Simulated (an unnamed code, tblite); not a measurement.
Cost and result up the ladder for TaS(OiPr)3 (C₉H₂₁O₃STa) (35 atoms). Total charge 0; singlet. Geometry: PBE-D4/def2-SVP.

```csv
atom,x (Å),y (Å),z (Å)
Ta1,0.031,-0.068,0.301
S2,0.842,1.964,0.043
O3,-1.040,-0.140,1.872
C4,-1.763,0.646,2.827
C5,-2.769,1.540,2.103
C6,-0.784,1.432,3.697
H7,-2.314,-0.085,3.462
H8,-2.236,2.266,1.453
H9,-3.386,2.109,2.828
H10,-3.449,0.933,1.470
H11,-0.073,0.746,4.201
H12,-0.204,2.143,3.073
H13,-1.326,2.006,4.475
O14,1.479,-1.294,0.449
C15,2.870,-1.501,0.184
C16,3.152,-1.281,-1.301
C17,3.250,-2.896,0.670
H18,3.433,-0.740,0.773
H19,2.587,-2.012,-1.915
H20,4.232,-1.403,-1.519
H21,2.851,-0.257,-1.603
H22,3.007,-3.015,1.744
H23,2.694,-3.668,0.100
H24,4.335,-3.074,0.535
O25,-1.028,-0.483,-1.222
C26,-1.515,-0.015,-2.485
C27,-0.341,0.252,-3.423
C28,-2.402,1.210,-2.271
H29,-2.132,-0.847,-2.896
H30,0.294,1.066,-3.017
H31,-0.701,0.555,-4.427
H32,0.283,-0.657,-3.538
H33,-3.232,0.975,-1.575
H34,-1.806,2.041,-1.840
H35,-2.839,1.551,-3.231
```

The unnamed code on 2 threads of AMD EPYC 7R13 on a shared host and a share (18 GiB) of an NVIDIA H100 80GB HBM3; xTB runs through tblite. Times are rough, summed over both states, and most runs start from the orbitals of an earlier one. PBE0-D4/def2-TZVP serves as the yardstick here, not as an exact answer. The other state is a triplet.

In the def2 sets Ta takes a core potential; there is no spin–orbit coupling. The xTB rows come from tblite. Single mean-field runs in def2-TZVP are fitted with def2-universal-jkfit.

xTB has no spin-polarisation term.

| level | functions | wall time | vertical triplet (eV) | difference from PBE0-D4/def2-TZVP (eV) |
| --- | --- | --- | --- | --- |
| GFN2-xTB | 87 | – | 3.53 | -0.35 |
| GFN1-xTB | 108 | – | 3.71 | -0.17 |
| PBE-D4/def2-TZVP | 575 | 9.3 s | 4.04 | 0.16 |
| PBE0-D4/def2-TZVP | 575 | 12 s | 3.88 | 0.00 |
| r2SCAN-D4/def2-TZVP (with forces) | 575 | 17 s | 4.01 | 0.13 |
